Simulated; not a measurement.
Fl, 114 electrons, occupied as [Rn] 5f14 6d10 7s2 7p2 (a chosen configuration; the ground configuration is not known).

Method: Dirac Kohn-Sham, PBE, spin-unpolarised, spherical densities, point nucleus; open shells are shared between the two j in proportion to 2j + 1; computed with a radial shooting solver on a logarithmic mesh with Libxc functionals.

Energy parts (hartree):
| part | energy |
|---|---|
| total | -49961.3897 |
| kinetic | 75266.3920 |
| electron-nucleus | -142125.7600 |
| Hartree | 17631.9025 |
| exchange-correlation | -733.9241 |

Orbitals (lengths in bohr, moments of r in powers of bohr; r(max) is where P^2 peaks):
| orbital | occ. | eigenvalue (hartree) | <r^4> | r(max) |
|---|---|---|---|---|
| 1s1/2 | 2 | -7459.241 | 5.371e-08 | 0.004909 |
| 2s1/2 | 2 | -1530.223 | 6.359e-06 | 0.03308 |
| 2p1/2 | 2 | -1481.521 | 3.332e-06 | 0.02136 |
| 2p3/2 | 4 | -1036.575 | 0.00001082 | 0.03385 |
| 3s1/2 | 2 | -411.3127 | 0.0002323 | 0.09591 |
| 3p1/2 | 2 | -390.0860 | 0.0001889 | 0.08736 |
| 3p3/2 | 4 | -282.0469 | 0.0004407 | 0.1115 |
| 3d3/2 | 4 | -253.1513 | 0.0002638 | 0.08414 |
| 3d5/2 | 6 | -235.3131 | 0.0003249 | 0.08992 |
| 4s1/2 | 2 | -118.5403 | 0.004369 | 0.2129 |
| 4p1/2 | 2 | -108.6059 | 0.004239 | 0.2078 |
| 4p3/2 | 4 | -77.64159 | 0.008749 | 0.2518 |
| 4d3/2 | 4 | -63.53246 | 0.008226 | 0.2378 |
| 4d5/2 | 6 | -58.68473 | 0.009739 | 0.2489 |
| 4f5/2 | 6 | -40.19471 | 0.007851 | 0.2029 |
| 4f7/2 | 8 | -38.76035 | 0.008490 | 0.2075 |
| 5s1/2 | 2 | -31.34461 | 0.06260 | 0.4236 |
| 5p1/2 | 2 | -26.97405 | 0.06869 | 0.4282 |
| 5p3/2 | 4 | -18.00162 | 0.1400 | 0.5102 |
| 5d3/2 | 4 | -12.02535 | 0.1821 | 0.5257 |
| 5d5/2 | 6 | -10.78468 | 0.2172 | 0.5481 |
| 5f5/2 | 6 | -3.69802 | 0.4360 | 0.5842 |
| 5f7/2 | 8 | -3.42764 | 0.4806 | 0.5963 |
| 6s1/2 | 2 | -5.98628 | 1.041 | 0.8332 |
| 6p1/2 | 2 | -4.39932 | 1.382 | 0.8745 |
| 6p3/2 | 4 | -2.45075 | 3.373 | 1.067 |
| 6d3/2 | 4 | -0.71310 | 10.67 | 1.258 |
| 6d5/2 | 6 | -0.55505 | 14.88 | 1.334 |
| 7s1/2 | 2 | -0.57163 | 42.16 | 1.879 |
| 7p1/2 | 0.666667 | -0.24405 | 119.3 | 2.204 |
| 7p3/2 | 1.33333 | -0.09209 | 652.3 | 3.107 |

The highest occupied level is 7p3/2 at -2.506 eV. The density falls to 0.001 e/bohr^3 at r = 4.79 bohr.

The run behind this took 0.27 s of wall time on one thread (processor not recorded).
